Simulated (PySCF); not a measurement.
HIn, charge +1, doublet, at the geometry of the source list (a state made from the parent by changing its charge; the spin is typed, not shown lowest) (core potentials on In).

Here is a job for PySCF.
```python
from pyscf import gto, scf, dft

mol = gto.Mole()
mol.atom = '''
    In    0.54800000    0.16620000   -0.80130000
    H    -0.54800000   -0.16620000    0.80130000
'''
mol.basis = 'def2-tzvp'
mol.ecp = {'In': 'def2-tzvp'}
mol.charge = 1
mol.spin = 1
mol.verbose = 3
mol.build()

mf = dft.UKS(mol)
mf.xc = 'pbe'
mf.kernel()
mf.analyze()
```

Q: What number of basis functions does PBE/def2-TZVP in PySCF give?

A: 56

Q: What nuclear repulsion energy does PBE/def2-TZVP give?

A: 5.6416 Eh

Q: Give the <S^2> at the level PBE/def2-TZVP.

A: 0.758

Q: What total energy does PBE/def2-TZVP give?

A: -190.4223 Eh

Q: What HOMO energy does PBE/def2-TZVP give?

A: -12.87 eV

These values belong to the state on which the SCF converged, which isn't shown to be the lowest.
